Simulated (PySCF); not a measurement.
## The third ionisation energy along group 16

All values are computed (PySCF 2.14, energy differences of UHF-based or UKS calculations, no spin-orbit coupling). Values in eV. The last column holds reference values (NIST; (s) semi-empirical, (t) theoretical, else measured). Unmarked ones compare directly (S terms, centres of terms, or small fine structure); those marked * lie between the lowest fine-structure levels and include a spin-orbit shift.

```csv
element,configurations,MP2 (valence),SCS-MP2 (valence),LDA,PBE,PBE0,r2SCAN,reference
"O (x2c-TZVPPall with one added diffuse shell each of s, p, d type, spin-free X2C)",[He] 2s2 2p2 → [He] 2s2 2p1,54.965,54.826,55.412,55.264,55.297,55.595,54.936 (s) *
"Se (x2c-TZVPPall with one added diffuse shell each of s, p, d type, spin-free X2C)",[Ar] 3d10 4s2 4p2 → [Ar] 3d10 4s2 4p1,31.384,31.308,31.758,31.570,31.631,31.828,31.697 ± 0.019 *
"Te (x2c-TZVPPall with one added diffuse shell each of s, p, d, f type, spin-free X2C)",[Kr] 4d10 5s2 5p2 → [Kr] 4d10 5s2 5p1,27.242,27.181,27.706,27.484,27.550,27.652,27.84 ± 0.04 *
"Po (x2c-TZVPPall with one added diffuse shell each of s, p, d, f type, spin-free X2C)",[Xe] 4f14 5d10 6s2 6p2 → [Xe] 4f14 5d10 6s2 6p1,25.925,25.869,26.436,26.180,26.247,26.328,27.3 ± 0.7 (s) *
```

Problem. Fill in the row of S (x2c-TZVPPall with one added diffuse shell each of s, p, d type, spin-free X2C) ([Ne] 3s2 3p2 → [Ne] 3s2 3p1).

Solution. MP2 (valence) 34.625; SCS-MP2 (valence) 34.529; LDA 34.874; PBE 34.833; PBE0 34.871; r2SCAN 35.016; reference 34.86 ± 0.04 (s) * (eV).

For Po a determinant mixes LS terms or the coupling is close to jj, so these rows are model values.

"Valence" correlates the outer s and p shells and, in groups 3 to 12 and the f block, the outer d or f shell, open or full, or the next shell where the ion has no valence electron left; the wider scheme adds the next inner shell.
